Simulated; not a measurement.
Harmonic vibrations of GaH2(NMe2) (C2H8GaN) by finite differences.

```yaml
crystal:
  periodic: [false, false, false]
  atoms:
    - {symbol: Ga, position_ang: [0.955996, 1.644118, 0.002124]}
    - {symbol: H, position_ang: [1.724353, 1.978385, -1.309524]}
    - {symbol: H, position_ang: [0.864314, 2.473357, 1.316100]}
    - {symbol: N, position_ang: [0.038598, 0.066923, -0.000321]}
    - {symbol: C, position_ang: [-0.733406, -0.409418, 1.125817]}
    - {symbol: C, position_ang: [0.007946, -0.838174, -1.127649]}
    - {symbol: H, position_ang: [-1.800774, -0.552364, 0.859177]}
    - {symbol: H, position_ang: [-0.687518, 0.304360, 1.962357]}
    - {symbol: H, position_ang: [-0.361235, -1.387918, 1.493029]}
    - {symbol: H, position_ang: [0.604476, -0.442941, -1.963909]}
    - {symbol: H, position_ang: [0.413658, -1.836159, -0.862585]}
    - {symbol: H, position_ang: [-1.026407, -1.000178, -1.494616]}
basis:
  gaussian: {orbitals: def2-SVP}
hamiltonian: {xc: r2scan, dispersion: d4}
scf: {omitted_lower_state_checks: [starts]}
phonons: {temperatures: {t_min: 298.15, t_max: 900, t_step: 200}}
```

```sh
$ dft run in.yaml --threads 4 --pin off --events-out ev --progress --plain --max-ram 3916MiB
```

Output, abridged:

```
Functional definition: r2SCAN
mean field -56060.39818780 eV, -2060.1816342989 hartree, gradient 4.7e-5 eV, S^2 0.000000; 0 other end points of the search recorded, 0 dependent functions left out
mean field -56060.39815662 eV, -2060.1816331533 hartree, gradient 1.4e-6 eV, S^2 0.000000; 0 other end points of the search recorded, 0 dependent functions left out
mean field -56060.39814064 eV, -2060.1816325658 hartree, gradient 2.5e-6 eV, S^2 0.000000; 0 other end points of the search recorded, 0 dependent functions left out
mean field -56060.39812832 eV, -2060.1816321132 hartree, gradient 1.0e-6 eV, S^2 0.000000; 0 other end points of the search recorded, 0 dependent functions left out
mean field -56060.39810124 eV, -2060.1816311179 hartree, gradient 2.9e-6 eV, S^2 0.000000; 0 other end points of the search recorded, 0 dependent functions left out
mean field -56060.39811320 eV, -2060.1816315574 hartree, gradient 1.8e-6 eV, S^2 0.000000; 0 other end points of the search recorded, 0 dependent functions left out
mean field -56060.39811337 eV, -2060.1816315638 hartree, gradient 2.2e-6 eV, S^2 0.000000; 0 other end points of the search recorded, 0 dependent functions left out
mean field -56060.39817727 eV, -2060.1816339121 hartree, gradient 1.4e-6 eV, S^2 0.000000; 0 other end points of the search recorded, 0 dependent functions left out
mean field -56060.39817201 eV, -2060.1816337189 hartree, gradient 2.6e-6 eV, S^2 0.000000; 0 other end points of the search recorded, 0 dependent functions left out
mean field -56060.39818412 eV, -2060.1816341637 hartree, gradient 1.4e-6 eV, S^2 0.000000; 0 other end points of the search recorded, 0 dependent functions left out
mean field -56060.39817975 eV, -2060.1816340033 hartree, gradient 1.1e-6 eV, S^2 0.000000; 0 other end points of the search recorded, 0 dependent functions left out
mean field -56060.39815537 eV, -2060.1816331072 hartree, gradient 1.6e-6 eV, S^2 0.000000; 0 other end points of the search recorded, 0 dependent functions left out
mean field -56060.39815319 eV, -2060.1816330271 hartree, gradient 1.2e-6 eV, S^2 0.000000; 0 other end points of the search recorded, 0 dependent functions left out
mean field -56060.39818560 eV, -2060.1816342181 hartree, gradient 1.1e-6 eV, S^2 0.000000; 0 other end points of the search recorded, 0 dependent functions left out
mean field -56060.39818369 eV, -2060.1816341479 hartree, gradient 1.5e-6 eV, S^2 0.000000; 0 other end points of the search recorded, 0 dependent functions left out
mean field -56060.39817738 eV, -2060.1816339161 hartree, gradient 1.7e-6 eV, S^2 0.000000; 0 other end points of the search recorded, 0 dependent functions left out
mean field -56060.39816674 eV, -2060.1816335251 hartree, gradient 1.4e-6 eV, S^2 0.000000; 0 other end points of the search recorded, 0 dependent functions left out
mean field -56060.39815204 eV, -2060.1816329847 hartree, gradient 1.3e-6 eV, S^2 0.000000; 0 other end points of the search recorded, 0 dependent functions left out
mean field -56060.39815632 eV, -2060.1816331421 hartree, gradient 1.6e-6 eV, S^2 0.000000; 0 other end points of the search recorded, 0 dependent functions left out
mean field -56060.39810822 eV, -2060.1816313743 hartree, gradient 1.5e-6 eV, S^2 0.000000; 0 other end points of the search recorded, 0 dependent functions left out
mean field -56060.39810955 eV, -2060.1816314235 hartree, gradient 1.7e-6 eV, S^2 0.000000; 0 other end points of the search recorded, 0 dependent functions left out
mean field -56060.39804925 eV, -2060.1816292075 hartree, gradient 1.7e-6 eV, S^2 0.000000; 0 other end points of the search recorded, 0 dependent functions left out
mean field -56060.39805099 eV, -2060.1816292714 hartree, gradient 1.7e-6 eV, S^2 0.000000; 0 other end points of the search recorded, 0 dependent functions left out
mean field -56060.39805280 eV, -2060.1816293378 hartree, gradient 1.7e-6 eV, S^2 0.000000; 0 other end points of the search recorded, 0 dependent functions left out
mean field -56060.39804923 eV, -2060.1816292068 hartree, gradient 1.7e-6 eV, S^2 0.000000; 0 other end points of the search recorded, 0 dependent functions left out
mean field -56060.39802306 eV, -2060.1816282449 hartree, gradient 1.0e-6 eV, S^2 0.000000; 0 other end points of the search recorded, 0 dependent functions left out
mean field -56060.39803696 eV, -2060.1816287557 hartree, gradient 9.7e-7 eV, S^2 0.000000; 0 other end points of the search recorded, 0 dependent functions left out
mean field -56060.39801142 eV, -2060.1816278171 hartree, gradient 1.1e-6 eV, S^2 0.000000; 0 other end points of the search recorded, 0 dependent functions left out
mean field -56060.39802127 eV, -2060.1816281793 hartree, gradient 9.4e-7 eV, S^2 0.000000; 0 other end points of the search recorded, 0 dependent functions left out
mean field -56060.39803405 eV, -2060.1816286488 hartree, gradient 1.1e-6 eV, S^2 0.000000; 0 other end points of the search recorded, 0 dependent functions left out
mean field -56060.39801393 eV, -2060.1816279093 hartree, gradient 1.0e-6 eV, S^2 0.000000; 0 other end points of the search recorded, 0 dependent functions left out
mean field -56060.39801880 eV, -2060.1816280884 hartree, gradient 1.1e-6 eV, S^2 0.000000; 0 other end points of the search recorded, 0 dependent functions left out
mean field -56060.39801761 eV, -2060.1816280444 hartree, gradient 9.7e-7 eV, S^2 0.000000; 0 other end points of the search recorded, 0 dependent functions left out
mean field -56060.39802005 eV, -2060.1816281342 hartree, gradient 1.1e-6 eV, S^2 0.000000; 0 other end points of the search recorded, 0 dependent functions left out
mean field -56060.39803614 eV, -2060.1816287256 hartree, gradient 2.7e-6 eV, S^2 0.000000; 0 other end points of the search recorded, 0 dependent functions left out
mean field -56060.39801351 eV, -2060.1816278939 hartree, gradient 1.0e-6 eV, S^2 0.000000; 0 other end points of the search recorded, 0 dependent functions left out
mean field -56060.39803454 eV, -2060.1816286667 hartree, gradient 1.1e-6 eV, S^2 0.000000; 0 other end points of the search recorded, 0 dependent functions left out
mean field -56060.39809785 eV, -2060.1816309933 hartree, gradient 2.3e-6 eV, S^2 0.000000; 0 other end points of the search recorded, 0 dependent functions left out
mean field -56060.39809797 eV, -2060.1816309977 hartree, gradient 6.2e-7 eV, S^2 0.000000; 0 other end points of the search recorded, 0 dependent functions left out
[...]
mean field -56060.39812094 eV, -2060.1816318418 hartree, gradient 8.9e-7 eV, S^2 0.000000; 0 other end points of the search recorded, 0 dependent functions left out
mean field -56060.39816005 eV, -2060.1816332793 hartree, gradient 1.7e-6 eV, S^2 0.000000; 0 other end points of the search recorded, 0 dependent functions left out
mean field -56060.39816405 eV, -2060.1816334261 hartree, gradient 1.9e-6 eV, S^2 0.000000; 0 other end points of the search recorded, 0 dependent functions left out
mean field -56060.39810955 eV, -2060.1816314234 hartree, gradient 2.2e-6 eV, S^2 0.000000; 0 other end points of the search recorded, 0 dependent functions left out
mean field -56060.39811058 eV, -2060.1816314611 hartree, gradient 7.1e-7 eV, S^2 0.000000; 0 other end points of the search recorded, 0 dependent functions left out
mean field -56060.39816463 eV, -2060.1816334477 hartree, gradient 2.4e-6 eV, S^2 0.000000; 0 other end points of the search recorded, 0 dependent functions left out
mean field -56060.39816429 eV, -2060.1816334351 hartree, gradient 1.4e-6 eV, S^2 0.000000; 0 other end points of the search recorded, 0 dependent functions left out
mean field -56060.39814633 eV, -2060.1816327751 hartree, gradient 1.1e-6 eV, S^2 0.000000; 0 other end points of the search recorded, 0 dependent functions left out
mean field -56060.39814886 eV, -2060.1816328681 hartree, gradient 1.7e-6 eV, S^2 0.000000; 0 other end points of the search recorded, 0 dependent functions left out
mean field -56060.39815825 eV, -2060.1816332132 hartree, gradient 1.9e-6 eV, S^2 0.000000; 0 other end points of the search recorded, 0 dependent functions left out
mean field -56060.39816160 eV, -2060.1816333361 hartree, gradient 1.8e-6 eV, S^2 0.000000; 0 other end points of the search recorded, 0 dependent functions left out
mean field -56060.39812178 eV, -2060.1816318728 hartree, gradient 9.0e-7 eV, S^2 0.000000; 0 other end points of the search recorded, 0 dependent functions left out
mean field -56060.39812130 eV, -2060.1816318550 hartree, gradient 1.7e-6 eV, S^2 0.000000; 0 other end points of the search recorded, 0 dependent functions left out
mean field -56060.39816102 eV, -2060.1816333148 hartree, gradient 1.3e-6 eV, S^2 0.000000; 0 other end points of the search recorded, 0 dependent functions left out
mean field -56060.39816415 eV, -2060.1816334300 hartree, gradient 2.0e-6 eV, S^2 0.000000; 0 other end points of the search recorded, 0 dependent functions left out
mean field -56060.39810728 eV, -2060.1816313400 hartree, gradient 2.3e-6 eV, S^2 0.000000; 0 other end points of the search recorded, 0 dependent functions left out
mean field -56060.39810796 eV, -2060.1816313648 hartree, gradient 7.1e-7 eV, S^2 0.000000; 0 other end points of the search recorded, 0 dependent functions left out
mean field -56060.39816405 eV, -2060.1816334262 hartree, gradient 1.3e-6 eV, S^2 0.000000; 0 other end points of the search recorded, 0 dependent functions left out
mean field -56060.39816870 eV, -2060.1816335971 hartree, gradient 1.6e-6 eV, S^2 0.000000; 0 other end points of the search recorded, 0 dependent functions left out
mean field -56060.39810196 eV, -2060.1816311443 hartree, gradient 2.0e-6 eV, S^2 0.000000; 0 other end points of the search recorded, 0 dependent functions left out
mean field -56060.39810050 eV, -2060.1816310908 hartree, gradient 3.0e-6 eV, S^2 0.000000; 0 other end points of the search recorded, 0 dependent functions left out
mean field -56060.39817014 eV, -2060.1816336499 hartree, gradient 2.1e-6 eV, S^2 0.000000; 0 other end points of the search recorded, 0 dependent functions left out
mean field -56060.39817179 eV, -2060.1816337107 hartree, gradient 2.2e-6 eV, S^2 0.000000; 0 other end points of the search recorded, 0 dependent functions left out
mean field -56060.39816315 eV, -2060.1816333932 hartree, gradient 1.4e-6 eV, S^2 0.000000; 0 other end points of the search recorded, 0 dependent functions left out
mean field -56060.39816578 eV, -2060.1816334898 hartree, gradient 2.3e-6 eV, S^2 0.000000; 0 other end points of the search recorded, 0 dependent functions left out
Total energy: -56060.45653440 eV, -2060.1837784971 hartree
Atom 0 at     0.955996     1.644118     0.002124 Å, force     0.001473     0.002387    -0.000039 eV/Å
Atom 1 at     1.724353     1.978385    -1.309524 Å, force     0.000053    -0.000156     0.001386 eV/Å
Atom 2 at     0.864314     2.473357     1.316100 Å, force    -0.000021     0.000745    -0.001810 eV/Å
Atom 3 at     0.038598     0.066923    -0.000321 Å, force     0.000640     0.001243     0.000714 eV/Å
Atom 4 at    -0.733406    -0.409418     1.125817 Å, force    -0.001343    -0.000975     0.001744 eV/Å
Atom 5 at     0.007946    -0.838174    -1.127649 Å, force     0.000193    -0.001386    -0.001922 eV/Å
Atom 6 at    -1.800774    -0.552364     0.859177 Å, force     0.000139    -0.000205     0.000782 eV/Å
Atom 7 at    -0.687518     0.304360     1.962357 Å, force     0.000055    -0.001021     0.000039 eV/Å
Atom 8 at    -0.361235    -1.387918     1.493029 Å, force    -0.000555    -0.000092    -0.000030 eV/Å
Atom 9 at     0.604476    -0.442941    -1.963909 Å, force    -0.000441    -0.000443     0.000285 eV/Å
Atom 10 at     0.413658    -1.836159    -0.862585 Å, force    -0.000508     0.000059    -0.000722 eV/Å
Atom 11 at    -1.026407    -1.000178    -1.494616 Å, force     0.000315    -0.000157    -0.000426 eV/Å
Dipole moment:    -0.107110    -0.184462    -0.000337 e Å
Vibrations: 190.00 237.54 240.13 303.12 305.42 328.15 517.63 571.14 575.86 723.07 1017.78 1078.76 1106.82 1155.59 1228.67 1290.10 1421.21 1445.99 1446.72 1454.73 1474.88 1498.34 1997.84 2007.82 2952.90 2959.38 3008.82 3017.51 3119.77 3120.60 cm⁻¹, zero-point energy 2.591039 eV
Checks for a lower state left out: starts
```

Run time 76 s (4 threads of Arm Neoverse V2 on a shared host).
